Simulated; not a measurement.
**A cut through the energy surface**

C₃H₅B (SMILES C#CBC), closed shell, at its PBE0-D4/def2-TZVP minimum:

C1  (0.244, 1.530, -1.857)
C2  (0.367, 0.886, -0.841)
B3  (0.521, 0.080, 0.429)
C4  (-0.487, -1.026, 0.855)
H5  (0.137, 2.100, -2.751)
H6  (1.465, 0.322, 1.127)
H7  (0.051, -1.967, 1.025)
H8  (-1.306, -1.204, 0.159)
H9  (-0.904, -0.767, 1.837)
(Å)

The dihedral angle C2–B3–C4–H7 (125.2° at the minimum) is set to the values below, the two halves turning rigidly about the central bond. Each method's energies count from its own value at the PBE0-D4 minimum structure. Basis: def2-TZVPP; cores frozen in the correlated methods.

CCSD(T) energies along the scan:
| dihedral angle (°) | CCSD(T) (eV) |
| --- | --- |
| -174.1 | 0.0580 |
| -157.0 | 0.0675 |
| -139.8 | 0.0655 |
| -122.7 | 0.0554 |
| 134.5 | 0.0022 |
| 151.6 | 0.0168 |
| 168.7 | 0.0386 |
They count from the CCSD(T) energy at the PBE0-D4 minimum.

Largest difference from the CCSD(T) curve over the scan: r2SCAN-D4 0.0045; PBE0-D4 0.0021; wB97M-V 0.0007; HF 0.0017 eV. Each curve counts from its own value at the minimum.

T1 diagnostic: at most 0.013.

For scale, one of the runs: CCSD(T)/def2-TZVPP, 194 basis functions (an equivalent command: `dft run in.yaml --threads 4`). Hardware: 4 CPU threads, shared host. Wall time 32 s; peak host memory 2.3 GiB.
